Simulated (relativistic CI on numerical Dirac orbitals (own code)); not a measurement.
## Line list: Electric-dipole lines, Th53+

Method of calculation: Dirac-Coulomb-Breit CI, KLI orbitals optimised for each configuration, QED by a radiative potential, unscaled Slater integrals (own radial code, finite nucleus).

Configurations in the expansion (outside the closed core [Ar] 3d10): 4s2.4p6.4d, 4s2.4p6.4f, 4s2.4p5.4d2, 4s2.4p5.4d.4f, 4s.4p6.4d2, 4s.4p6.4d.4f, 4s2.4p6.5s, 4s2.4p6.5p, 4p6.4d3, 4p5.4d4, 4p5.4d3.4f, 4s.4p6.4f2, 4s.4p5.4f3, 4p6.4f3. Double excitations out of closed p, d and f shells are left out; levels of such configurations are missing from the list, as are those of other unlisted configurations, and high levels can miss mixing partners.

| λ vac (nm) | Lower | Upper | A (s⁻¹) | gf | Branching (%) |
| --- | --- | --- | --- | --- | --- |
| 2.4053 | 4s2.4p6.4d 2D_3/2 [1] | 4s2.4p5.4d2 2D°_3/2 [37] | 1.14e+13 | 3.96e+00 | 99.8 |
| 2.4263 | 4s2.4p6.4d 2D_5/2 [2] | 4s2.4p5.4d2 2P°_3/2 [75] | 7.30e+12 | 2.58e+00 | 99.9 |
| 2.4376 | 4s2.4p6.4d 2D_5/2 [2] | 4s2.4p5.4d2 2F°_7/2 [73] | 7.19e+12 | 5.13e+00 | 100.0 |
| 2.4467 | 4s2.4p6.4d 2D_5/2 [2] | 4s2.4p5.4d2 2D°_5/2 [71] | 7.89e+12 | 4.25e+00 | 100.0 |
| 2.5642 | 4s2.4p6.4d 2D_3/2 [1] | 4s2.4p5.4d2 4G°_5/2 [34] | 2.16e+12 | 1.28e+00 | 99.9 |
| 2.8531 | 4s2.4p5.4d2 2G°_7/2 [6] | 4s.4p6.4d2 4F_5/2 [125] | 3.57e+12 | 2.61e+00 | 56.1 |
| 2.8537 | 4s2.4p5.4d2 2H°_11/2 [13] | 4s.4p6.4d2 2G_9/2 [130] | 3.07e+12 | 3.75e+00 | 51.7 |
| 2.8702 | 4s2.4p5.4d2 4G°_9/2 [9] | 4s.4p6.4d2 4F_7/2 [127] | 3.14e+12 | 3.11e+00 | 50.3 |
| 3.7197 | 4s2.4p6.4d 2D_3/2 [1] | 4s2.4p6.4f 2F°_5/2 [28] | 3.18e+12 | 3.96e+00 | 99.8 |
| 3.8104 | 4s2.4p5.4d2 4F°_5/2 [5] | 4s2.4p5.4d.4f 2G_7/2 [55] | 9.74e+11 | 1.70e+00 | 68.7 |
| 3.8579 | 4s2.4p5.4d2 2G°_7/2 [6] | 4s2.4p5.4d.4f 2H_9/2 [54] | 1.32e+12 | 2.95e+00 | 93.7 |
| 3.8994 | 4s2.4p5.4d2 2H°_11/2 [13] | 4s2.4p5.4d.4f 4H_13/2 [88] | 1.35e+12 | 4.31e+00 | 95.3 |
| 3.9070 | 4s2.4p5.4d2 4G°_9/2 [9] | 4s2.4p5.4d.4f 2H_11/2 [79] | 8.96e+11 | 2.46e+00 | 81.5 |
| 4.0372 | 4s2.4p6.4d 2D_5/2 [2] | 4s2.4p5.4d2 2D°_5/2 [33] | 2.51e+12 | 3.68e+00 | 100.0 |
| 4.0707 | 4s2.4p6.4d 2D_5/2 [2] | 4s2.4p5.4d2 2P°_3/2 [32] | 1.87e+12 | 1.86e+00 | 99.9 |
| 4.1383 | 4s2.4p6.4d 2D_5/2 [2] | 4s2.4p6.4f 2F°_7/2 [31] | 1.65e+12 | 3.38e+00 | 100.0 |
| 4.1396 | 4s2.4p6.4d 2D_3/2 [1] | 4s2.4p5.4d2 2D°_3/2 [21] | 1.69e+12 | 1.73e+00 | 99.8 |
| 4.2738 | 4s2.4p5.4d2 4G°_11/2 [24] | 4s2.4p5.4d.4f 2I_13/2 [109] | 1.25e+12 | 4.81e+00 | 85.4 |
| 4.3060 | 4s2.4p6.4f 2F°_5/2 [28] | 4s2.4p5.4d.4f 2G_7/2 [117] | 2.37e+12 | 5.27e+00 | 96.8 |
| 4.4200 | 4s2.4p6.4f 2F°_7/2 [31] | 4s2.4p5.4d.4f 2G_9/2 [121] | 1.94e+12 | 5.67e+00 | 85.7 |

Terms are leading LS components. Brackets give the number of a level in order of energy, since labels repeat. The list gives strong lines, with weight on those to low levels, without lines whose two gauges differ by over a factor of 2.5, among the lowest 200 of 2140 levels, so that lines to higher ones, which can be the strongest, are missing. Levels whose partners in the same complex of configurations lie outside the list can be far off, and so can their lines. Rates are taken at the computed energies, electric ones in the length gauge.

At this charge energies of transitions that change n are usually good to better than 1 %, and those within a shell (Δn = 0) to a few per cent.

LS names give the leading component of a level, which can be under half, so a name can repeat, a term be missing and a line seem to break the LS rules.

Timing: the calculation behind this took 1.7 s of wall time on one thread of Arm Neoverse V1. The host was shared, so the time is rough.
